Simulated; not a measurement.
```yaml
crystal:
  periodic: [false, false, false]
  atoms:
    - {symbol: Si, position_ang: [1.227208, -0.280573, -1.198914]}
    - {symbol: Si, position_ang: [0.013941, 1.547890, 0.789651]}
    - {symbol: Si, position_ang: [-1.359037, -1.108461, 0.412430]}
    - {symbol: Si, position_ang: [-0.884116, 0.711416, -1.377502]}
    - {symbol: Ge, position_ang: [0.980449, -0.545745, 1.272486]}
basis:
  gaussian: {orbitals: pcseg-2}
total_charge: -2
hamiltonian: {xc: {name: rPW86-PBE}, dispersion: d3bjatm}
scf: {omitted_lower_state_checks: [starts]}
relax: {f_tol: 0.001, max_steps: 2}
```

```sh
$ dft run in.yaml --threads 4 --pin off --events-out ev --progress --plain --max-ram 4787MiB
```

Shortened log:

```
Functional definition: rPW86-PBE
1404 factors; their error is unknown
mean field evaluation 1: about -88082.6434 eV, gradient 2.9e1 eV
mean field evaluation 2: about -88073.6815 eV, gradient 5.0e1 eV
mean field evaluation 4: about -88083.5384 eV, gradient 1.1e1 eV
mean field evaluation 8: about -88084.0518 eV, gradient 1.4e0 eV
mean field evaluation 16: about -88083.9980 eV, gradient 2.4e-3 eV
mean field -88083.99803973 eV, -3237.0272224819 hartree, gradient 8.0e-5 eV, S^2 0.000000; 0 other end points of the search recorded, 0 dependent functions left out
reference -88083.99812324 eV, -3237.0272255506 hartree; 45, 45 occupied and 134, 134 virtual orbitals, 1404 factors
relax step   1: F+E_penalty+E_count = -88084.38453071 eV  Δ(F+E_penalty+E_count) = +0.000e0 eV  max|allowed force component| = 1.610e0 eV/Å  Δτ_max = 0.0000 Å  (31 SCF iters, accepted)
1404 factors; their error is unknown
mean field -88085.04335425 eV, -3237.0656370820 hartree, gradient 1.4e-5 eV, S^2 0.000000; 0 other end points of the search recorded, 0 dependent functions left out
reference -88085.04343658 eV, -3237.0656401075 hartree; 45, 45 occupied and 134, 134 virtual orbitals, 1404 factors
relax step   2: F+E_penalty+E_count = -88085.42066762 eV  Δ(F+E_penalty+E_count) = -1.036e0 eV  max|allowed force component| = 9.884e-1 eV/Å  Δτ_max = 0.1992 Å  (38 SCF iters, accepted)
Error: geometry relaxation did not converge after 2 steps: max|allowed force component| = 9.88e-1 eV/Å (threshold 1.0e-3). Raise `relax.max_steps` over both its present limit and 2, loosen `relax.f_tol`, or start from a geometry closer to equilibrium. Where this run's directory can be resumed (`checkpoint.write`), a resume goes on for up to `relax.max_steps` more
```

Q: What is wrong with this run?

A: The relaxation is allowed too few steps for its threshold. The SCF steps converged, but the relaxation ran out of steps.

Timing: the run behind this (5 atoms in its input) lasted 13 s of wall time on 4 threads of Arm Neoverse V2. The host was shared with other jobs. The program was a development build.
